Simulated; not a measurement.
Values are calculated unless marked as measured or tabulated.
Ionisation ladder of lutetium, from Lu I to Lu XXII. Each ion is in the ground configuration listed by NIST, and IE = E(next ion) - E(this ion). Code: a radial shooting solver on a logarithmic mesh with Libxc functionals. Model: Dirac Kohn-Sham, exchange-only PBE, spin-unpolarised, spherical densities, finite nucleus; open shells fill j = l - 1/2 first; Fermi nuclear charge, rms radius 5.37 fm.

species            configuration  IE, Delta-SCF (eV)  -e(HOMO) (eV)   HOMO  IE, NIST (eV)       kind  error (eV)
Lu I           [Xe] 4f14 5d1 6s2               4.643          1.211  5d3/2          5.426       exp.      -0.783
Lu II              [Xe] 4f14 6s2              13.623         10.330  6s1/2          14.13  semi-emp.      -0.507
Lu III             [Xe] 4f14 6s1              20.670         17.033  6s1/2         20.959       exp.      -0.289
Lu IV                  [Xe] 4f14              44.431         34.078  4f7/2          45.25  semi-emp.      -0.818
Lu V                   [Xe] 4f13              66.778         55.212  4f7/2           66.8  semi-emp.      -0.022
Lu VI                  [Xe] 4f12              107.20         78.711  4f7/2             98     theory        +9.2
Lu VII    [Kr] 4d10 4f13 5s2 5p4              111.74         90.996  4f7/2            117     theory        -5.3
Lu VIII   [Kr] 4d10 4f13 5s2 5p3              128.91         110.01  4f7/2            136     theory        -7.1
Lu IX     [Kr] 4d10 4f13 5s2 5p2              143.36         129.70  4f7/2            159     theory       -15.6
Lu X      [Kr] 4d10 4f12 5s2 5p2              177.87         157.33  4f7/2            185     theory        -7.1
Lu XI     [Kr] 4d10 4f12 5s2 5p1              197.47         179.35  4f7/2            205     theory        -7.5
Lu XII        [Kr] 4d10 4f12 5s2              217.41         201.97  4f7/2            238     theory       -20.6
Lu XIII       [Kr] 4d10 4f11 5s2              249.34         233.11  4f7/2            276     theory       -26.7
Lu XIV        [Kr] 4d10 4f10 5s2              296.95         265.81  4f7/2            305     theory        -8.1
Lu XV         [Kr] 4d10 4f10 5s1              319.45         291.48  4f7/2            328     theory        -8.6
Lu XVI            [Kr] 4d10 4f10              335.37         317.64  4f7/2            361     theory       -25.6
Lu XVII            [Kr] 4d10 4f9              371.74         353.32  4f7/2            399     theory       -27.3
Lu XVIII           [Kr] 4d10 4f8              409.46         390.38  4f7/2            438     theory       -28.5
Lu XIX             [Kr] 4d10 4f7              448.49         428.76  4f7/2            476     theory       -27.5
Lu XX              [Kr] 4d10 4f6              491.35         470.88  4f5/2            520     theory       -28.6
Lu XXI             [Kr] 4d10 4f5              533.12         512.03  4f5/2            560     theory       -26.9
Lu XXII            [Kr] 4d10 4f4              576.10         554.41  4f5/2            600     theory       -23.9

Reference values: NIST Atomic Spectra Database (exp. = measured, semi-emp. = semi-empirical, theory = theoretical value adopted there). The ionisation energy per charge of the ion left behind rises most, in proportion, at Lu IV ([Xe] 4f14), from 6.890 to 11.108 eV. Against the entries that are not theoretical the mean signed error is -4.2 % and the largest -14.4 %. Spin polarisation and multiplet splitting are left out, so open shells lie too high by an amount that depends on their filling.

Beside tabulated values, note that spin-unpolarised runs miss the spin-polarisation part of the exchange energy of open shells.

Time and hardware: 23 timed runs behind this took 0.11 to 0.18 s of wall time each (median 0.13 s), on one thread (processor not recorded).
